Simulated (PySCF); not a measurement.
# Finite-field polarisability of Cl (chlorine, neutral)

[Ne] 3s2 3p5, 2P determinant. Computed with PySCF 2.14 in aug-cc-pVDZ-DK (5s4p2d, 27 functions), with the spin-free X2C one-electron Hamiltonian (Gaussian nucleus). Frozen: [Ne]. Energy changes in a uniform field (μhartree):

| axis | F (au) | HF | MP2 | CCSD | CCSD(T) |
| --- | --- | --- | --- | --- | --- |
| x | 0.0041 | -98.937 | -99.733 | -100.189 | -100.470 |
| x | 0.0082 | -395.787 | -398.979 | -400.807 | -401.932 |
| y | 0.0039 | -101.741 | -104.194 | -104.969 | -105.462 |
| y | 0.0078 | -407.071 | -416.899 | -420.002 | -421.976 |

By symmetry the remaining axis equals y.

Derive α along x at CCSD(T) from the two fields.

With ΔE = −αF²/2 − γF⁴/24, α = −(16 ΔE(F) − ΔE(2F))/(6F²) = 11.95 bohr³.

And the mean polarisability at each level?

The components xx, yy, zz at CCSD(T) are 11.95, 13.87, 13.87, the third axis being equal by symmetry to one of the two computed. Means: HF 12.84, MP2 13.09, CCSD 13.17, CCSD(T) 13.23 bohr³. Reference: 14.6 ± 0.1 bohr³ (recommended; Schwerdtfeger and Nagle, table of static dipole polarizabilities (2023 update)).

CCSD(T) lies more than 5 % below the reference, which points to too few diffuse and polarisation functions.

A double-zeta set is small for polarisabilities.

Time and hardware: the PySCF run behind this took 1.3 s of wall time on one thread of Arm Neoverse V2. The host was shared, so the time is rough. Work shared with other runs, such as the integrals, isn't counted.
